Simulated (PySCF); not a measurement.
Geometry:
```tsv
atom	x (Å)	y (Å)	z (Å)
W1	-0.003	-0.002	-0.320
C2	-0.002	-0.008	1.790
N3	-0.002	-0.013	2.963
H4	0.002	-0.017	3.964
C5	0.000	0.003	-2.377
O6	0.003	0.005	-3.523
C7	2.065	-0.015	-0.305
O8	3.209	-0.021	-0.293
C9	-2.070	0.011	-0.313
O10	-3.214	0.019	-0.307
C11	0.012	2.066	-0.304
O12	0.020	3.210	-0.296
C13	-0.016	-2.069	-0.319
O14	-0.024	-3.213	-0.317
```

- PBE0-D3(BJ)/def2-SVP geometry
- GIAO KT2/pcSseg-1 (def2-TZVP on W) shieldings
- run in PySCF 2.14
- one averaged value for each set of equivalent atoms, isolated molecule, scalar relativity only through the core potential, single conformer

References, each an isolated molecule treated in the same way: TMS for 13C (σ = 183.22 ppm) and 1H (σ = 31.18 ppm); 15N (σ = 264.30 ppm) against NH3; H2O for 17O (σ = 330.66 ppm).

| atoms | nucleus | count | δ (ppm) |
| --- | --- | --- | --- |
| C5 | 13C | 1 | 190.7 |
| H4 | 1H | 1 | 4.54 |
| C7/C9/C11/C13 | 13C | 4 | 190.1 |
| N3 | 15N | 1 | 160.5 |
| O6 | 17O | 1 | 391.4 |
| O8/O10/O12/O14 | 17O | 4 | ? |
| C2 | 13C | 1 | ? |

Question: Fill in the missing shifts.

Answer: 
- C2: 153.3 ppm, carbon bonded to N, W
- O8/O10/O12/O14: 390.0 ppm, oxygen bonded to C

W is described by an effective core potential, so it has no shielding of its own here; spin–orbit effects on the atoms bonded to it, which can be large, are absent, and the values of these neighbours are rough. The OH or NH signal is concentration- and solvent-dependent in practice; the value given is the gas-phase one. Shifts are as computed, not scaled to solution data. Of 1211 compounds with measured shifts, 218 miss one by over three times the rms of a fit or turn the order of signals round; such compounds aren't used in these exercises. Unscaled 17O shifts of doubly bonded oxygen tend to come out too high, by tens of ppm or more. Experimental scales use liquid or dissolved standards, which lie at an offset from isolated NH3 (liquid NH3: subtract about 20 ppm) and H2O (liquid H2O: subtract about 36 ppm). Unscaled 15N shifts of sp2 nitrogen come out 20 to 40 ppm too high even then.

Timing: the KT2/pcSseg-1 W:def2-TZVP NMR shielding run behind this (14 atoms in its input) took 3 min (wall time) on one thread of AMD EPYC, with a peak memory of 1.4 GiB. The host was shared, so the time is rough.
